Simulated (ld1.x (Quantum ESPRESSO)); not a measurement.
At: TM pseudisation with BP86, scalar-relativistic reference atom.

- Element: astatine
- Generator: ld1.x (Quantum ESPRESSO) 7.5
- Type: norm-conserving Troullier–Martins (Kleinman–Bylander form)
- Functional: BP86
- Relativity: scalar-relativistic
- Frozen core: [Xe] 4f14 5d10
- Valence charge: 7
- Reference configuration: 6s2 6p5
- Partial waves: 6s (bound): rc 1.80 bohr; 6d channel at 0.05 Ry: rc 1.80 bohr; 6p (bound): rc 1.80 bohr
- Local potential: the p channel
- Core correction: a·sin(br)/r model core inside 1.50 bohr

Q: Estimate the cutoffs (Ry, on a coarse ladder) from which the occupation-weighted sum of valence levels, in a spherical-Bessel basis at the reference potential, stays within 10 and 1 mRy of its value at 400 Ry.

A: 35 Ry and 80 Ry.

Q: What does a ghost test show?

A: Ghost states, extra bound levels that the all-electron valence spectrum of the same l lacks: d at -40.5 eV, s at -35.5 eV. A true bound ghost makes a file unfit for plane-wave use.

Q: Which valence shell sets the plane-wave cutoff?

A: 6p: its level needs 50 Ry to come within 1 mRy, against 40 Ry for 6s.

Its largest configuration-test error is -145 meV (6s2 6p2). 1 of 7 tests not solved or not reliable. Not counted: 6s2 6p1 (solver errors, printed error -25.8 eV).

The calculation behind this took 3.1 s of wall time on one thread (processor not recorded).
